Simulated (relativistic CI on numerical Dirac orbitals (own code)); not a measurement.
# Pa4+ (5f) in a crystal field

Calculated by Dirac-Coulomb-Breit CI, orbitals from a KLI potential per configuration, model QED, one configuration in a parametric crystal field, unscaled Slater integrals (own radial code).

Field parameters in Wybourne normalisation. The field is a parameter set, without covalency.

S and J are read from ⟨S²⟩ = S(S + 1) and ⟨J²⟩ = J(J + 1) of each level; they are not fictitious spins.

D4h, B20 = 190, B40 = 8650, B44 = -2120, B60 = 1920, B64 = -2740 cm⁻¹, the lowest 7 levels:

```csv
E (cm⁻¹),Degeneracy,Irrep,S,J
0.0,2,Γ7,0.50,2.57
2037,2,Γ7,0.50,2.52
2361,2,Γ6,0.50,2.53
5940,2,Γ7,0.50,3.43
6993,2,Γ7,0.50,3.50
7877,2,Γ6,0.50,3.50
8528,2,Γ6,0.50,3.47
```

Principal g values of the ground doublet: 0.44, 0.44, 1.37.

C2v, B20 = -1760, B22 = 520, B40 = -1940, B42 = 1880, B44 = -280, B60 = 2180, B62 = 770, B64 = 1030, B66 = 2120 cm⁻¹, the lowest 7 levels:

```tsv
E (cm⁻¹)	Degeneracy	S	J
0.0	2	0.50	2.52
1007	2	0.50	2.51
1212	2	0.50	2.52
5505	2	0.50	3.48
6160	2	0.50	3.50
6702	2	0.50	3.49
7159	2	0.50	3.49
```

Principal g values of the ground doublet: 0.13, 0.50, 3.56.

The next free-ion level lies 5501 cm⁻¹ above the lowest; the field splits the ground level into components whose J stays near 5/2 as long as their spread is small against that gap.

Levels of this model without a field, named by their leading LS term: 2F°_5/2 0, 2F°_7/2 5501 cm⁻¹.
